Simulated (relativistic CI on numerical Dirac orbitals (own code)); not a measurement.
Electric-dipole transitions in Mt40+

Calculated at this level of theory: Dirac-Coulomb-Breit CI, orbitals from a KLI potential per configuration, a model potential for QED, unscaled Slater integrals (own radial code, finite nucleus).

CI space (outside the closed core [Kr] 4d10 4f14): 5s2 5p6 5d, 5s2 5p6 5f, 5s2 5p5 5d2, 5s2 5p6 5g, 5s2 5p5 5d 5f, 5s2 5p6 6s, 5s 5p6 5d2, 5s2 5p5 5d 5g, 5s2 5p6 6p, 5s 5p6 5d 5f, 5s2 5p6 6d, 5s2 5p5 5d 6s, 5p6 5d3, 5p5 5d4, 5p5 5d3 5f. Double excitations out of closed p, d and f shells are left out; levels of such configurations are missing from the list, as are those of other unlisted configurations, and high levels can miss mixing partners. These lack a partner that the ground configuration has and come out too high: 5s2 5p5 5d 5g, 5s2 5p5 5d 6s.

| λ vac (Å) | Lower | Upper | A (s⁻¹) | gf | Branching (%) |
| --- | --- | --- | --- | --- | --- |
| 26.219 | 5s2 5p6 5d 2D_3/2 [1] | 5s2 5p5 5d 6s 2F°_5/2 [134] | 3.73e+12 | 2.31e+00 | 100.0 |
| 26.376 | 5s2 5p6 5d 2D_5/2 [2] | 5s2 5p5 5d 6s 2F°_7/2 [141] | 3.38e+12 | 2.82e+00 | 100.0 |
| 31.925 | 5s2 5p6 5d 2D_3/2 [1] | 5s2 5p5 5d2 2D°_3/2 [41] | 1.09e+13 | 6.68e+00 | 99.8 |
| 32.111 | 5s2 5p6 5d 2D_5/2 [2] | 5s2 5p5 5d2 2P°_3/2 [77] | 7.01e+12 | 4.34e+00 | 99.9 |
| 32.191 | 5s2 5p6 5d 2D_5/2 [2] | 5s2 5p5 5d2 2F°_7/2 [76] | 7.28e+12 | 9.04e+00 | 100.0 |
| 32.332 | 5s2 5p6 5d 2D_5/2 [2] | 5s2 5p5 5d2 2D°_5/2 [75] | 7.46e+12 | 7.02e+00 | 100.0 |
| 33.492 | 5s2 5p6 5d 2D_3/2 [1] | 5s2 5p5 5d2 4G°_5/2 [36] | 2.09e+12 | 2.11e+00 | 99.9 |
| 37.229 | 5s2 5p5 5d2 2H°_11/2 [13] | 5s 5p6 5d2 2G_9/2 [148] | 3.02e+12 | 6.27e+00 | 50.6 |
| 37.303 | 5s2 5p5 5d2 2G°_7/2 [6] | 5s 5p6 5d2 4F_5/2 [137] | 3.58e+12 | 4.48e+00 | 56.0 |
| 37.431 | 5s2 5p5 5d2 4G°_9/2 [9] | 5s 5p6 5d2 4F_7/2 [145] | 3.15e+12 | 5.29e+00 | 49.7 |
| 50.725 | 5s2 5p5 5d2 4F°_5/2 [5] | 5s2 5p5 5d 5f 2G_7/2 [53] | 1.82e+12 | 5.63e+00 | 73.4 |
| 50.749 | 5s2 5p6 5d 2D_3/2 [1] | 5s2 5p6 5f 2F°_5/2 [30] | 3.35e+12 | 7.77e+00 | 94.6 |
| 50.799 | 5s2 5p5 5d2 2G°_7/2 [6] | 5s2 5p5 5d 5f 2G_9/2 [55] | 1.39e+12 | 5.39e+00 | 74.9 |
| 51.120 | 5s2 5p5 5d2 4D°_3/2 [3] | 5s2 5p5 5d 5f 4F_5/2 [48] | 1.66e+12 | 3.91e+00 | 77.4 |
| 51.261 | 5s2 5p5 5d2 2G°_7/2 [6] | 5s2 5p5 5d 5f 4G_9/2 [51] | 1.22e+12 | 4.79e+00 | 71.5 |
| 51.588 | 5s2 5p5 5d2 2G°_9/2 [19] | 5s2 5p5 5d 5f 2H_11/2 [103] | 2.14e+12 | 1.03e+01 | 85.8 |
| 51.600 | 5s2 5p5 5d2 2H°_11/2 [13] | 5s2 5p5 5d 5f 4H_13/2 [91] | 2.34e+12 | 1.31e+01 | 93.8 |
| 51.686 | 5s2 5p5 5d2 4D°_1/2 [4] | 5s2 5p5 5d 5f 4F_3/2 [47] | 1.79e+12 | 2.87e+00 | 87.6 |
| 51.821 | 5s2 5p5 5d2 4G°_9/2 [9] | 5s2 5p5 5d 5f 2H_11/2 [83] | 1.30e+12 | 6.28e+00 | 82.8 |
| 55.726 | 5s2 5p5 5d2 4F°_9/2 [26] | 5s2 5p5 5d 5f 2H_11/2 [117] | 2.15e+12 | 1.20e+01 | 74.2 |
| 55.891 | 5s2 5p5 5d2 4G°_11/2 [23] | 5s2 5p5 5d 5f 2I_13/2 [112] | 2.32e+12 | 1.52e+01 | 84.6 |
| 56.519 | 5s2 5p6 5d 2D_5/2 [2] | 5s2 5p6 5f 2F°_7/2 [33] | 2.22e+12 | 8.50e+00 | 100.0 |
| 56.945 | 5s2 5p6 5f 2F°_5/2 [30] | 5s2 5p5 5d 5f 2F_7/2 [125] | 3.00e+12 | 1.17e+01 | 73.4 |
| 57.055 | 5s2 5p6 5d 2D_5/2 [2] | 5s2 5p5 5d2 2D°_5/2 [32] | 2.50e+12 | 7.33e+00 | 90.3 |
| 57.313 | 5s2 5p6 5d 2D_3/2 [1] | 5s2 5p5 5d2 2P°_1/2 [22] | 2.17e+12 | 2.13e+00 | 100.0 |
| 57.920 | 5s2 5p6 5d 2D_5/2 [2] | 5s2 5p5 5d2 2P°_3/2 [31] | 1.91e+12 | 3.85e+00 | 99.7 |
| 58.482 | 5s2 5p6 5f 2F°_7/2 [33] | 5s2 5p5 5d 5f 2G_9/2 [129] | 3.81e+12 | 1.95e+01 | 97.7 |
| 58.559 | 5s2 5p5 5d2 4G°_9/2 [9] | 5s2 5p5 5d 5f 2H_11/2 [52] | 7.49e+11 | 4.62e+00 | 81.3 |
| 58.686 | 5s2 5p6 5d 2D_3/2 [1] | 5s2 5p5 5d2 2D°_3/2 [21] | 1.83e+12 | 3.79e+00 | 99.8 |
| 60.014 | 5s2 5p6 5d 2D_3/2 [1] | 5s2 5p5 5d2 2F°_5/2 [20] | 7.49e+11 | 2.43e+00 | 99.2 |

Terms are leading LS components. Brackets give the number of a level in order of energy, since labels repeat. The list gives strong lines, with weight on those to low levels, without lines whose two gauges differ by over a factor of 2.5, among the lowest 200 of 1745 levels, so that lines to higher ones, which can be the strongest, are missing. Levels whose partners in the same complex of configurations lie outside the list can be far off, and so can their lines. Rates are taken at the computed energies, electric ones in the length gauge.

At this charge energies of transitions that change n are usually good to better than 1 %, and those within a shell (Δn = 0) to a few per cent.

(1) From the table, what is the radiative lifetime of 5s2 5p5 5d 6s 2F°_5/2?

Results:

(1) The listed rates from this level add up to about 3.73e+12 s⁻¹, 100 % of its decay; with all channels τ = 2.68e-13 s.

LS names give the leading component of a level, which can be under half, so a name can repeat, a term be missing and a line seem to break the LS rules.

The calculation behind this took 1.5 s of wall time on one thread of Intel Xeon 6975P-C (Granite Rapids). The host was shared with other jobs, which can slow a run.
